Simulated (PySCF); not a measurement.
Species: Ru(C5H4Et)(dmpd), C₁₄H₂₀Ru (singlet state).
Cartesian coordinates in Å at the PBE0-D3(BJ)/def2-SVP level; atoms count from 1:
```
atom  x, y, z in Å
Ru1    0.1978   -0.1702   -0.2204
C2    -0.7467    0.5604    1.5776
C3    -1.9461    1.4492    1.6825
C4    -2.3176    1.7744    3.1261
C5     0.6330    0.9713    1.5792
C6     1.4635   -0.1860    1.6259
C7     0.6166   -1.3306    1.6515
C8    -0.7330   -0.8764    1.6206
H9    -1.7508    2.3775    1.1229
H10   -2.7933    0.9636    1.1729
H11   -1.4894    2.2827    3.6441
H12   -2.5461    0.8588    3.6936
H13   -3.1994    2.4319    3.1744
H14    0.9785    2.0050    1.5600
H15    2.5526   -0.1938    1.6370
H16    0.9426   -2.3694    1.6803
H17   -1.6197   -1.5103    1.6307
C18   -1.2961   -0.8454   -1.5941
C19   -0.0735   -1.5542   -1.8333
C20   -0.0120   -3.0524   -1.7045
C21    1.1484   -0.8452   -2.0564
C22    1.3464    0.5597   -1.8749
C23    2.7579    1.0728   -1.7845
C24    0.2308    1.4282   -1.6386
H25   -2.1149   -1.4628   -1.2056
H26   -0.2661   -3.5288   -2.6664
H27    0.9854   -3.4034   -1.4014
H28   -0.7437   -3.4057   -0.9635
H29    2.0552   -1.4555   -2.1254
H30    3.0848    1.4653   -2.7622
H31    3.4663    0.2900   -1.4758
H32    2.8207    1.9013   -1.0642
H33    0.4982    2.4298   -1.2806
H34   -1.6423   -0.0648   -2.2730
H35   -0.6330    1.4359   -2.3051
```

Probes without a nucleus sit at each ring's centroid and 1 Å off its mean plane on both sides; NICS is minus the shielding there, NICSzz its component along the normal. Level: GIAO PBE0/pcSseg-1 (def2-TZVP on Ru) (PySCF, non-relativistic apart from core potentials, gas phase) on the PBE0-D3(BJ)/def2-SVP geometry, one conformer. Atoms past krypton carry core potentials. Spin–orbit coupling is left out although an atom past zinc is present.

Ring bond lengths (Å), with Mayer bond orders in brackets: C2–C5 1.440 (1.09), C5–C6 1.425 (1.18), C6–C7 1.424 (1.19), C7–C8 1.424 (1.18), C8–C2 1.438 (1.10).

Task: What do the NICS probes read (ppm)?

Result: 
| ring | type | NICS(0) | NICS(1), two faces | NICS(1)zz, two faces | rms pucker (Å) | centre to ring atoms, mean (Å) |
| --- | --- | --- | --- | --- | --- | --- |
| C2–C5–C6–C7–C8 | 5-membered carbocycle | -27.4 | -81.5 / -12.9 | -79.7 / -31.7 | 0.00 | 1.22 |

Task: What do they say, and how far can they be read as aromaticity?

Result: 
- C2–C5–C6–C7–C8: mean NICS(1)zz -55.7 ppm, shielded. C2, C5, C6, C7, C8 have four or more neighbours; no verdict on aromaticity is drawn. Ru1, outside the ring, lies only 0.83 Å from a NICS(1) probe, which then mostly feels that atom. The two faces differ by 48.0 ppm, so no symmetry operation interchanges them. NICS(0) lies 20 ppm above the mean NICS(1).

Task: Give the inner angles of the rings.

Result: 
- C2–C5–C6–C7–C8: C2 106.0°, C5 109.1°, C6 107.9°, C7 107.9°, C8 109.2°; sum 540.0° against 540° for a flat convex ring.

Task: How shielded are the nuclei of the rings and their hydrogens (means over atoms taken as equivalent)?

Result: 
```tsv
atoms	environment	σ isotropic (ppm)	principal values of the symmetric part, first atom (ppm)
C2	carbon bonded to 3 C and Ru	86.0	52.1, 60.0, 145.9
C5 (×2)	carbon bonded to 2 C, Ru and H	99.8	50.2, 94.2, 156.5
C6 (×2)	carbon bonded to 2 C, Ru and H	99.0	46.9, 87.0, 163.7
H14 (×2)	hydrogen on carbon	27.26	23.0, 24.7, 34.4
H15 (×2)	hydrogen on carbon	27.26	22.0, 24.3, 35.3
```

Task: How do the values depend on the level or the medium?

Result: 
| level | NICS(0), C2–C5–C6–C7–C8 | mean NICS(1)zz, C2–C5–C6–C7–C8 |
| --- | --- | --- |
| PBE0/pcSseg-1 (def2-TZVP on Ru), gas | -27.4 | -55.7 |
| wB97X-D/pcSseg-1 (def2-TZVP on Ru), gas | -28.0 | -56.2 |

The geometry is the same throughout.

Time: 3.9 min wall, 8.5 min CPU (with the writing of density and orbital grids); peak memory 3.4 GiB. Hardware: 2 threads, Intel Xeon Platinum 8259CL at 2.50 GHz (x86_64) (shared host). This is the whole shielding run at PBE0/pcSseg-1 (def2-TZVP on Ru), SCF included.
